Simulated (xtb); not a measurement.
xtb input:

```bash
xtb mol.xyz --gfn 1 --sp --chrg -1 --uhf 1
```
mol.xyz:
```
3

Ba    -0.01060137     0.50276458     0.12137069
Cl     1.80171731    -0.38564381    -1.87680956
Cl    -1.76679514    -1.27052188     1.47700023
```

**Question.** What final total energy does it print?

**Answer.** -9.39784 Eh (GFN1-xTB).
